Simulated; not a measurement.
## A geometry optimisation of CHAlBP+ with PBE0-D3(BJ)/def2-SVP

The starting geometry of this gas-phase doublet was optimised with GFN2-xTB.

```xyz
5

C     0.2648    0.0397   -0.0938
Al   -0.6929    1.9616   -2.1076
B    -0.6394    0.0577   -1.2126
P     1.2525   -0.0441    1.1516
H    -1.3112   -0.7888   -1.6619
```

Task: Predict what becomes of its bonds when it is optimised with PBE0-D3(BJ)/def2-SVP.

Result: A bond breaks, giving a structure given below by its coordinates. Contacts that open: Al2–B3 (2.10 → 3.17 Å).

The energy falls by 0.21 eV over 19 steps:

```csv
step,E − E(last) (eV)
1,0.212
3,0.058
5,0.051
7,0.048
9,0.040
11,0.037
13,0.026
15,0.005
17,0.000
19,0.000
```

Final geometry (Å):

```xyz
5

C     0.0842    0.0286   -0.3111
Al    0.0804    2.3824   -1.3450
B    -0.8324   -0.6505   -1.1367
P     1.1505    0.6542    0.7212
H    -1.6089   -1.1887   -1.8528
```

Frequencies at the end are all real (lowest 44 cm⁻¹). Open shells are spin-unrestricted. Run with an electronic-structure code, 47 s on 1 thread of Intel(R) Xeon(R) 6975P-C (Granite Rapids) (shared host).
